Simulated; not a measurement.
Values are calculated unless marked as measured or tabulated.
The bohrium ion Bh4+, configuration [Rn] 5f14 6d2.75 7s0.25 (fractional occupations, a model configuration).

Level of theory: Dirac Kohn-Sham, BLYP, spin-unpolarised, spherical densities, point nucleus; open shells are shared between the two j in proportion to 2j + 1 (a radial shooting solver on a logarithmic mesh with Libxc functionals).

Energy parts (eV):
total: -1139712.66
kinetic: 1575214.60
electron-nucleus: -3105258.62
Hartree: 407822.74
exchange-correlation: -17491.38

Orbitals (lengths in bohr, moments of r in powers of bohr):
orbital  occ.  eigenvalue (eV)   <1/r>       <r^4>      <r>
1s1/2       2        -170221.7   169.8   8.183e-08  0.01063
2s1/2       2        -33864.25   44.62  0.00001016  0.04373
2p1/2       2        -32764.25   44.30   5.509e-06  0.03450
2p3/2       4        -24341.87   27.22  0.00001446  0.04706
3s1/2       2        -8974.825   15.74   0.0003646   0.1153
3p1/2       2        -8484.591   15.57   0.0003007   0.1073
3p3/2       4        -6468.542   11.02   0.0006035   0.1297
3d3/2       4        -5759.680   10.92   0.0003670   0.1108
3d5/2       6        -5397.450   10.19   0.0004402   0.1171
4s1/2       2        -2519.835   6.704    0.006943   0.2480
4p1/2       2        -2291.646   6.565    0.006828   0.2445
4p3/2       4        -1728.034   5.013     0.01251   0.2860
4d3/2       4        -1388.277   4.845     0.01208   0.2781
4d5/2       6        -1293.445   4.584     0.01404   0.2894
4f5/2       6        -846.2548   4.362     0.01204   0.2696
4f7/2       8        -818.9198   4.264     0.01292   0.2749
5s1/2       2        -649.6594   3.071      0.1054   0.4958
5p1/2       2        -552.2481   2.948      0.1186   0.5075
5p3/2       4        -397.1568   2.346      0.2192   0.5920
5d3/2       4        -259.7411   2.134      0.3089   0.6345
5d5/2       6        -237.3908   2.026      0.3650   0.6613
5f5/2       6         -79.9471   1.599       1.101   0.8182
5f7/2       8         -75.8415   1.556       1.231   0.8394
6s1/2       2        -139.5553   1.318       2.123    1.049
6p1/2       2        -107.5442   1.197       3.037    1.138
6p3/2       4         -79.0049  0.9473       6.441    1.372
6d3/2     1.1         -43.8900  0.7167       19.56    1.775
6d5/2    1.65         -41.5115  0.6786       23.62    1.863
6f5/2       0         -18.0637  0.3552       256.7    3.405
6f7/2       0         -17.9193  0.3513       267.6    3.445
7s1/2    0.25         -41.4705  0.5436       53.84    2.370
7p1/2       0         -33.4353  0.4776       88.44    2.679
7p3/2       0         -28.3899  0.4085       155.9    3.099
7d3/2       0         -19.1295  0.3228       440.6    3.994
7d5/2       0         -18.5543  0.3141       495.1    4.112

The highest occupied level is 7s1/2 at -41.470 eV. Summed over all electrons, <r^2> = 47.70 bohr^2, which gives a Langevin (diamagnetic) susceptibility term of -37.8 x 10^-6 cm^3/mol. The density falls to 0.001 e/bohr^3 at r = 3.49 bohr.

Run on one thread of a shared host, so times are rough (Arm Neoverse V2): 0.25 s of CPU time, 0.25 s wall, 15 iterations on 2554 mesh points.
